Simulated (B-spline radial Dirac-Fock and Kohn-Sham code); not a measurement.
Auger decay of the N6 hole in Cf⁵⁺

System: californium as Cf⁵⁺, configuration 1s2 2s2 2p6 3s2 3p6 3d10 4s2 4p6 4d10 4f14 5s2 5p6 5d10 5f7 6s2 6p6, inside a Watson sphere of charge -5 and radius 2 Å (a model of the Madelung potential; inside it an electron's potential energy is raised by 36.0 eV).

Calculated with a radial finite-basis atomic code, using independent-particle rates on relativistic LDA orbitals of the hole state (multipoles up to L = 3, Coulomb Auger matrix elements, transition energies from Dirac-Fock). Kinetic energies are configuration averages from the vacuum level; the two-hole energies are estimated from single-hole states.

```csv
transition,kinetic energy (eV),width (meV),share (%)
N6-O1O6,58.74,42.2,7.8
N6-O3O4,79.66,42.4,7.9
N6-O3O5,94.06,31.7,5.9
N6-O2O6,138.8,39.3,7.3
N6-O3O6,222.7,61.7,11.5
N6-O4O6,343.7,55.5,10.3
N6-O5O6,355.9,82.8,15.4
N6-O6P3,479.6,11.0,2.0
N6-O6O6,485.0,23.1,4.3
N6-O6O7,486.9,38.3,7.1
```

The listed channels hold 79 % of the non-radiative rate. Summed by principal shells, of 0.538 eV in all: NOO 87.6 %, NOP 12.2 %.
